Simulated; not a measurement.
Hs2+, 106 electrons, occupied as [Rn] 5f14 6d5 7s1 (the NIST ground configuration). All-electron calculation, scalar-relativistic Kohn-Sham, revPBE, spin-unpolarised, spherical densities, point nucleus. Program: a radial shooting solver on a logarithmic mesh with Libxc functionals.

Local quantities along the radius. ELF = 1/(1 + alpha^2) is the electron localisation function; alpha = (tau - tau_W)/tau_unif compares the Pauli kinetic energy density with that of the uniform gas; r v_xc is r times the local exchange-correlation potential (hartree bohr); s = |grad rho|/(2 (3 pi^2)^(1/3) rho^(4/3)) is the reduced gradient. tau is taken from the large components.

| r (bohr) | ELF | alpha | r v_xc | s |
|---|---|---|---|---|
| 0.001363 | 0.999 | 0.02327 | -0.2410 | 0.8654 |
| 0.001863 | 0.999 | 0.03225 | -0.2798 | 0.7876 |
| 0.002524 | 0.998 | 0.04737 | -0.3237 | 0.7430 |
| 0.003449 | 0.994 | 0.07677 | -0.3726 | 0.7270 |
| 0.004711 | 0.981 | 0.1390 | -0.4207 | 0.7396 |
| 0.006385 | 0.928 | 0.2791 | -0.4605 | 0.7715 |
| 0.008723 | 0.723 | 0.6185 | -0.4882 | 0.7877 |
| 0.01192 | 0.407 | 1.207 | -0.5048 | 0.6819 |
| 0.01615 | 0.349 | 1.366 | -0.5521 | 0.4261 |
| 0.02206 | 0.578 | 0.8543 | -0.6926 | 0.2843 |
| 0.03014 | 0.751 | 0.5758 | -0.8334 | 0.3500 |
| 0.04085 | 0.645 | 0.7424 | -0.8898 | 0.4669 |
| 0.05581 | 0.358 | 1.338 | -0.8848 | 0.3864 |
| 0.07564 | 0.514 | 0.9728 | -1.062 | 0.1936 |
| 0.1033 | 0.694 | 0.6646 | -1.246 | 0.3224 |
| 0.1412 | 0.394 | 1.240 | -1.182 | 0.4009 |
| 0.1913 | 0.491 | 1.018 | -1.346 | 0.1593 |
| 0.2614 | 0.700 | 0.6544 | -1.533 | 0.3501 |
| 0.3571 | 0.339 | 1.397 | -1.280 | 0.5030 |
| 0.4839 | 0.519 | 0.9628 | -1.408 | 0.2064 |
| 0.6611 | 0.610 | 0.7994 | -1.505 | 0.3848 |
| 0.9032 | 0.457 | 1.091 | -1.356 | 0.4910 |
| 1.224 | 0.507 | 0.9856 | -1.259 | 0.5628 |
| 1.672 | 0.438 | 1.133 | -1.093 | 0.7630 |
| 2.266 | 0.307 | 1.503 | -0.9086 | 1.043 |
| 3.096 | 0.186 | 2.091 | -0.6393 | 1.858 |
| 4.23 | 0.040 | 4.903 | -0.4828 | 4.476 |
| 5.733 | 0.002 | 25.00 | -0.3048 | 15.37 |

On this mesh the ELF has minima near r = 0.014, 0.056, 0.16, 0.42, 0.90 bohr, which separate the shells, and maxima near 0.030 (0.75), 0.10 (0.69), 0.26 (0.70), 0.57 (0.64), 1.2 (0.51).

Self-consistent cycle (total energy in hartree, residual of the potential): 1: -42604.12815, 3e+01; 2: -42624.82286, 1e+01; 3: -42625.95532, 2e+00; 4: -42624.74389, 4e-01; 5: -42624.79928, 1e-01; 6: -42624.80938, 2e-02; 7: -42624.81136, 7e-03; 8: -42624.81132, 3e-04; 9: -42624.81134, 7e-05; 10: -42624.81134, 1e-05; 11: -42624.81134, 4e-06; 12: -42624.81134, 3e-07; 13: -42624.81134, 3e-08; 14: -42624.81134, 1e-08.

Timing: the run behind this needed 0.28 s (wall time) on one thread of Arm Neoverse N1. The host was shared, so the time is rough.
